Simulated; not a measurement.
A set of 12 reactions (ligand exchange), with CCSD(T)/CBS values in kJ/mol:

```csv
reaction,ΔE
`[F][Ti]([F])([Cl])[SeH]` + HI → `[F][Ti]([F])([Cl])[I]` + H₂Se,-38.2
`N=C1O[SiH]1N` + CH₃OH → `CO[SiH]1OC1=N` + NH₃,-40.6
`CB[NH][AlH2]` + `C[SiH2]N` → `CBN[SiH2]C` + `[NH2][AlH2]`,-19.9
`C=[CH][Al]([CH3])[SiH3]` + H–F → `C=[CH][Al]([F])[SiH3]` + CH₄,-197.1
`C[SiH2][SiH](F)[SiH3]` + `OB(O)O` → `C[SiH2]OB(O)O` + `F[SiH2][SiH3]`,-100.4
`[OH][Mg][F]` + CH₃OH → `C[O][Mg][OH]` + H–F,58.5
`[CH3][SnH2][GaH2]` + `N=CO` → `[CH3][SnH2][O]C=N` + `[GaH3]`,32.9
`[SeH][SiH2][SeH]` + CH₃OH → `CO[SiH2][SeH]` + H₂Se,-25.7
`[AlH2]/[CH]=C1/C[SiH2]1` + `C/C=C/N` → `C/C=C\[NH][AlH2]` + `C=C1C[SiH2]1`,-92.7
`O=C(O)O[SiH3]` + `[CH3][In]([NH2])[OH]` → `[CH3][In]([NH2])[O][SiH3]` + `O=C(O)O`,-30.6
`C=N[BH][AlH][NH2]` + H₂Se → `C=NB[SeH]` + `[NH2][AlH2]`,-71.0
`C[SiH2][N](C)[AlH2]` + `OB(O)[TeH]` → `C[SiH2][Te]B(O)O` + `C[NH][AlH2]`,-19.1
```

Gas-phase electronic energies from the program, PBE0-D4/def2-TZVP geometries. CCSD(T)/CBS adds triple-zeta CCSD(T) − MP2 to the extrapolated MP2 energy (def2 sets, frozen cores). This one scheme is used for every species. Double bonds are as drawn, so ΔE can hold a change between cis and trans. Functionals use def2-TZVPP. B3LYP here is the variant with VWN-RPA as its local correlation; programs differ in this. def2 core potentials past Kr. For Ga, I, In, Mg, Se, Sn, Te, Ti outer-core shells are correlated without core-valence functions, which leaves a few kJ/mol of doubt a bond. Scalar relativity is left out up to krypton. Each species was taken in one conformer, which may not be the lowest. Close contacts that the SMILES don't draw, and that count in the energies: H···Al 1.95 Å in `CB[NH][AlH2]`.

(1) Give the mean, mean absolute and largest difference (level minus CCSD(T)/CBS, kJ/mol) for: PBE-D4, r2SCAN-D4, PBE0-D4, B3LYP-D4, ωB97X-V, ωB97M-V, B2PLYP, PBE, r2SCAN, B3LYP, CCSD/def2-TZVPP, CCSD(T)/def2-TZVPP, HF/def2-QZVPP, HF/CBS(def2). (Estimate.)

The largest T1 diagnostic in the set is 0.024, for `[F][Ti]([F])([Cl])[SeH]` (customary mark 0.02).

CCSD(T)/CBS is a level of theory with its own doubt, and the functionals carry their triple-zeta basis error, so these figures describe this set and don't rank the functionals.

## Answers

(1) The program gave:
```
             level  mean  mean absolute  largest
            PBE-D4   7.2            8.0     27.8
         r2SCAN-D4   1.5            3.0      7.1
           PBE0-D4   5.5            6.6     19.6
          B3LYP-D4  -0.2            2.9     -6.9
           ωB97X-V   0.1            2.6      7.7
           ωB97M-V   0.5            2.2      6.3
            B2PLYP  -1.7            3.1    -10.8
               PBE   7.5            8.6     26.8
            r2SCAN   1.6            3.3     -6.9
             B3LYP   0.2            3.8    -13.0
   CCSD/def2-TZVPP  -0.9            2.9     -7.1
CCSD(T)/def2-TZVPP  -0.3            1.6      5.5
     HF/def2-QZVPP  -7.8           10.4    -27.8
      HF/CBS(def2)  -7.9           10.5    -28.1
```

Wall times of runs on species here (2 to 15 atoms): PBE-D4/def2-TZVPP single point (42 runs), 0.2 to 4.7 s each on 2 to 4 threads, plus one NVIDIA H100 GPU for 4 of the runs; r2SCAN-D4/def2-TZVPP single point (42 runs), 0.5 to 8.5 s each on 2 to 4 threads, plus one NVIDIA H100 GPU for 4 of the runs; B97M-V/def2-TZVPP single point (31 runs), 0.45 to 19 s each on 2 to 4 threads, plus one NVIDIA H100 GPU for one of the runs; CCSD(T)/def2-QZVPP single point (12 runs), 0.75 s to 9.2 min each on 2 threads, plus one NVIDIA H100 GPU for 2 of the runs; PBE0-D4/def2-TZVP relaxation (42 runs), 0.76 s to 3.3 min each on 2 to 4 threads, plus one NVIDIA H100 GPU for 4 of the runs; PBE0-D4/def2-TZVP vibrational analysis (31 runs), 1.2 s to 4.2 min each on 2 to 4 threads, plus one NVIDIA H100 GPU for one of the runs. They ran on various AMD EPYC, Arm Neoverse and Intel Xeon processors (where recorded). Some hosts and some GPUs were shared, and the program was a development build.
